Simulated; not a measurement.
`[CH3][Zn][N](C)C` + HBr → `C[N](C)[Zn][Br]` + CH₄ at 400 K and 1 bar (ligand exchange at a Zn–C bond).

Gas-phase electronic energies from the program, PBE0-D4/def2-TZVP geometries. CCSD(T)/CBS is the MP2 limit (def2-TZVPP, def2-QZVPP) plus CCSD(T) − MP2 in def2-TZVPP, frozen cores. This one scheme is used for every species. For Br outer-core shells are correlated without core-valence functions, which leaves a few kJ/mol of doubt a bond. Scalar relativity is left out up to krypton. Each species was taken in one conformer, which may not be the lowest.

```
           species  CCSD(T)/CBS energy (Eh)  H − E (kJ/mol)  S (J/(mol·K))
`[CH3][Zn][N](C)C`              -1952.64462           344.2          429.7
               HBr              -2573.91920            27.6          207.2
 `C[N](C)[Zn][Br]`              -4486.16677           250.2          412.9
               CH₄                -40.46206           131.3          197.2
```

H − E and S are ideal-gas, rigid-rotor, harmonic terms from PBE0-D4/def2-TZVP, for one conformer and one mirror image of each species. 1 Eh = 2625.50 kJ/mol, R = 8.31446 J/(mol·K).

Question: By hand: ΔE, ΔH, ΔS and ΔG.

Answer: ΔE = (-4486.16677) + (-40.46206) − (-1952.64462) − (-2573.91920) = -0.06501 Eh = -170.7 kJ/mol. Δ(H − E) = 250.2 + 131.3 − 344.2 − 27.6 = 9.7, so ΔH = -161.0 kJ/mol. ΔS = 412.9 + 197.2 − 429.7 − 207.2 = -26.8 J/(mol·K). ΔG = -161.0 − 400 × (-26.8)/1000 = -150.3 kJ/mol.

Question: By hand: the equilibrium constant, and the temperature at which ΔG would vanish if ΔH and ΔS stayed fixed.

Answer: log₁₀ K = −ΔG/(RT ln 10) = 19.6. ΔG = 0 at ΔH/ΔS = 6007 K, far beyond where these terms or the molecules hold.

ΔH outweighs TΔS. A doubt of 5 kJ/mol in ΔE shifts log₁₀ K by 0.7 here. Other conformers and mirror images would add mixing entropy, several J/(mol·K) or more a flexible species. Modes under 60 cm⁻¹, often nearly free rotors, make the harmonic entropy too high. These are equilibria of isolated gas molecules and say nothing of rates. Largest T1 diagnostic: 0.014 (customary marks: 0.02 for closed shells, 0.045 for open ones).

Wall-clock times of runs on species here (2 to 14 atoms): CCSD(T)/def2-TZVPP single point (2 runs), 0.55 to 0.89 s each on 2 threads; PBE0-D4/def2-TZVPP single point (4 runs), 0.25 to 9 s each on 2 threads, plus one NVIDIA H100 GPU for one of the runs; PBE0-D4/def2-TZVP relaxation (4 runs), 0.85 to 87 s each on 2 threads, plus one NVIDIA H100 GPU for 2 of the runs; PBE0-D4/def2-TZVP vibrational analysis (4 runs), 1.7 s to 6.3 min each on 2 threads, plus one NVIDIA H100 GPU for 2 of the runs. The processor was AMD EPYC 7R13 (where recorded). Some hosts and some GPUs were shared, so the times are rough. The program was a development build.
